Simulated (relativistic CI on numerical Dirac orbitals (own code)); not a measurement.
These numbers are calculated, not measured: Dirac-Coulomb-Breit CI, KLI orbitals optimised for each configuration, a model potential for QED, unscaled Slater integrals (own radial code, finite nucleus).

Configuration list (outside the closed core [Kr] 4d10): 4f¹⁴5s²5p⁵, 4f¹⁴5s²5p⁴5d, 4f¹⁴5s5p⁶, 4f¹⁴5s²5p⁴5f, 4f¹⁴5s5p⁵5d, 4f¹⁴5s²5p⁴5g, 4f¹⁴5s5p⁵5f, 4f¹⁴5s²5p³5d5f, 4f¹⁴5s5p⁵5g, 4f¹⁴5s²5p⁴6s, 4f¹³5s²5p⁶, 4f¹⁴5s5p⁴5d², 4f¹⁴5p⁶5d, 4f¹⁴5s²5p⁴6p, 4f¹⁴5p⁶5f, 4f¹⁴5s²5p³5f6s, 4f¹⁴5s5p⁴5d6s, 4f¹⁴5p⁶6s, 4f¹⁴5s²5p⁴6d, 4f¹⁴5s5p⁵6s, 4f¹³5s²5p⁵5d, 4f¹⁴5s²5p³5f5g, 4f¹⁴5s5p⁴5d5g, 4f¹⁴5p⁶5g, 4f¹⁴5p⁵5d², 4f¹⁴5p⁴5d³, 4f¹⁴5p⁴5d²5f, 4f¹⁴5p⁴5d²5g, 4f¹⁴5s²5p³5d6s, 4f¹⁴5s²5p²5d²6s, 4f¹⁴5s²5p²5d5f6s, 4f¹⁴5s5p³5d²6s, 4f¹⁴5s²5p²5d5g6s, 4f¹⁴5s5p³5d5f6s, 4f¹⁴5s²5p³6s², 4f¹⁴5s²5p²5d6s², 4f¹⁴5s²5p²5f6s², 4f¹⁴5s5p³5d6s², 4f¹⁴5s²5p²5g6s², 4f¹⁴5s5p³5f6s². Double excitations out of closed p, d and f shells are left out; levels of such configurations are missing from the list, as are those of other unlisted configurations, and high levels can miss mixing partners. These lack a partner that the ground configuration has and come out too high: 4f¹⁴5s²5p⁴6s, 4f¹³5s²5p⁶, 4f¹⁴5s²5p⁴6p, 4f¹⁴5s²5p⁴6d, 4f¹³5s²5p⁵5d.

At this charge energies of transitions that change n are usually good to better than 1 %, and those within a shell (Δn = 0) to a few per cent.

Outline of the computed level scheme of Rg XLV. Lowest level of each configuration: 4f¹⁴5s²5p⁵ ²P°3/2 at 0.000 eV; 4f¹⁴5s²5p⁴5d ⁴D3/2 at 158.634 eV; 4f¹⁴5s5p⁶ ²S1/2 at 360.871 eV; 4f¹⁴5s²5p⁴5f ²F°5/2 at 412.110 eV; 4f¹⁴5s²5p⁴6s ⁴P5/2 at 510.952 eV; 4f¹⁴5s5p⁵5d ⁴P°1/2 at 518.984 eV.

Some strong electric-dipole decays among the lowest 45 levels: 4f¹⁴5s²5p⁴5d ²S1/2 → 4f¹⁴5s²5p⁵ ²P°3/2 (1.1e+13 s⁻¹); 4f¹⁴5s²5p⁴5d ²D5/2 → 4f¹⁴5s²5p⁵ ²P°3/2 (8.3e+12 s⁻¹); 4f¹⁴5s²5p⁴5d ²P3/2 → 4f¹⁴5s²5p⁵ ²P°3/2 (8.0e+12 s⁻¹); 4f¹⁴5s²5p⁴6s ²P3/2 → 4f¹⁴5s²5p⁵ ²P°3/2 (7.8e+12 s⁻¹); 4f¹⁴5s²5p⁴6s ²S1/2 → 4f¹⁴5s²5p⁵ ²P°3/2 (4.1e+12 s⁻¹); 4f¹⁴5s5p⁶ ²S1/2 → 4f¹⁴5s²5p⁵ ²P°3/2 (3.8e+12 s⁻¹); 4f¹⁴5s²5p⁴5d ²P1/2 → 4f¹⁴5s²5p⁵ ²P°1/2 (3.1e+12 s⁻¹); 4f¹⁴5s²5p⁴5d ²D3/2 → 4f¹⁴5s²5p⁵ ²P°1/2 (2.3e+12 s⁻¹).

LS names give the leading component of a level, which can be under half, so a name can repeat, a term be missing and a line seem to break the LS rules.

The calculation behind this needed 12 s on one thread of Intel Xeon Platinum 8375C (Ice Lake). The host was shared with other jobs.
